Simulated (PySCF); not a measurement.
## Working out the ionisation energy of Fr

Fr [Rn] 7s1 (2S) → Fr⁺ [Rn] (1S). Computed with PySCF 2.14 in aug-cc-pwCVTZ-X2C (12s11p9d5f, 125 functions), with scalar relativity by spin-free X2C-1e. Frozen: [Xe] 4f14 5d10. Energies in hartree (1 hartree = 27.21139 eV):

```json
{"part": "UHF", "Fr (lower)": "-24256.035709", "Fr⁺ (upper)": "-24255.904301"}
{"part": "CCSD correlation", "Fr (lower)": "-0.158310", "Fr⁺ (upper)": "-0.144188"}
{"part": "(T)", "Fr (lower)": "-0.005197", "Fr⁺ (upper)": "-0.003919"}
```

Task: What does Hartree-Fock give?

Result: (-24255.904301) − (-24256.035709) = 0.131408 hartree = 3.576 eV.

Task: What do CCSD and CCSD(T) give?

Result: The CCSD correlation energies differ by 0.014122 hartree = 0.384 eV and the triples by 0.001278 hartree = 0.035 eV, so CCSD gives 3.960 eV and CCSD(T) 3.995 eV.

Measured between the centres of the two terms (NIST): 4.073 eV, so CCSD(T) (valence and next inner shell) is off by -0.078 eV.

What remains against the reference includes basis incompleteness, the frozen core and higher excitations.
